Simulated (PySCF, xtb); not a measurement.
C₄H₈BN, SMILES C1=C(B(C1)N)C. Other conformers were not sampled.

Harmonic wavenumbers (cm⁻¹) from xtb with GFN2-xTB at its own minimum, in rising order: 76, 125, 201, 256, 366, 461, 555, 581, 596, 696, 794, 808, 864, 971, 1006, 1015, 1040, 1078, 1189, 1201, 1252, 1394, 1456, 1482, 1483, 1491, 1543, 1671, 2947, 2975, 2987, 3000, 3011, 3040, 3475, 3511.

Question: What does B3LYP-D3(BJ)/def2-SVP in PySCF 2.14.0 give at its own minimum? (The exact figures need the calculation; the answer reports its results.)

Answer: 85, 157, 207, 258, 386, 496, 519, 590, 615, 680, 776, 840, 912, 929, 988, 1043, 1077, 1094, 1149, 1204, 1290, 1390, 1424, 1447, 1452, 1467, 1603, 1671, 3009, 3016, 3056, 3073, 3087, 3094, 3586, 3684. Paired by order, the mean absolute difference is 38 cm⁻¹ and the zero-point energies are 72.3 and 73.4 kcal/mol.
